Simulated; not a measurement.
C2H5BO2 can be A, `BOC(C)=O`, or B, `BC(=O)CO`.

Gas-phase electronic energies from the program, PBE0-D4/def2-TZVP geometries. CCSD(T)/CBS adds triple-zeta CCSD(T) − MP2 to the extrapolated MP2 energy (def2 sets, frozen cores). DFT in def2-TZVPP. B3LYP here is the variant with VWN-RPA as its local correlation; programs differ in this. One conformer a species, not always the lowest. Close contacts that the SMILES don't draw, and that count in the energies: O···B 1.73 Å in `BC(=O)CO`.

Q: Which is lower in electronic energy at CCSD(T)/CBS, and by how much? (Best estimate.)

A: The calculation gave: A, by 52.3 kcal/mol.

Q: Give E(B) − E(A) in kcal/mol with MP2/def2-TZVPP, CCSD/def2-TZVPP, HF/def2-TZVPP, LDA (SPW92), PBE0-D4, B3LYP-D4, ωB97M-V. (Best estimate.)

A: the program gave: MP2/def2-TZVPP 53.3, CCSD/def2-TZVPP 53.1, HF/def2-TZVPP 61.1, LDA (SPW92) 47.5, PBE0-D4 50.5, B3LYP-D4 53.5, ωB97M-V 51.8. None reverses the order clearly.

Q: Does the order hold for the free energy at 298.15 K (harmonic terms from PBE0-D4)? (An estimate is asked.)

A: The calculation gave: Yes: G(B) − G(A) = +53.3 kcal/mol, for one conformer each.

Largest T1 diagnostic: 0.015.

From PBE to PBE0 (25 % exact exchange), in def2-TZVPP and without D4, E(B) − E(A) moves by +1.6 kcal/mol. Leaving LDA and LC-ωPBE aside and taking each functional with its dispersion term where it has one, the values, not all of them listed here, spread over 7.2 kcal/mol, from revPBE-D4 to BHLYP-D4. LDA lies −1.6 kcal/mol from PBE without D4.

Wall-clock times of runs on species here (10 atoms): revPBE-D4/def2-TZVPP single point (2 runs), 1.4 to 2.9 s each; LC-wPBE/def2-TZVPP single point (2 runs), 1.9 to 4 s each; wB97M-V/def2-TZVPP single point (2 runs), 8 to 17 s each; CCSD(T)/def2-TZVPP single point (2 runs), 87 s to 3.3 min each. They ran on 2 to 4 threads of Arm Neoverse V1. The hosts were shared, and the program was a development build.
